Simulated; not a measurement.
The gradient vanishes at this geometry of H5NSi3.

```xyz
9

N     -1.8101    -0.1574    -0.3816
Si     1.6643    -0.9019    -0.0637
Si     1.4493     1.2159     0.0805
Si    -0.3901    -0.0788     0.5729
H     -1.8179    -0.0897    -1.3859
H     -2.7267    -0.2775     0.0183
H      2.5070    -2.0336    -0.5534
H      2.0403     2.5492    -0.2416
H     -0.9163    -0.2262     1.9545
```
Charge 0, spin multiplicity 1.

Task: Is this stationary point a minimum or a saddle point for B3LYP (VWN5)/def2-TZVP, restricted as run? Give the evidence from the Hessian.

Result: Minimum. Harmonic wavenumbers (cm⁻¹): 123, 192, 218, 253, 318, 354, 406, 425, 519, 581, 660, 667, 719, 862, 931, 1572, 2138, 2143, 2185, 3574, 3674. Another start of this set ends 14.3 kcal/mol lower at this level (bonds 5 H–Si, 3 N–Si, 2 Si–Si; Cs).
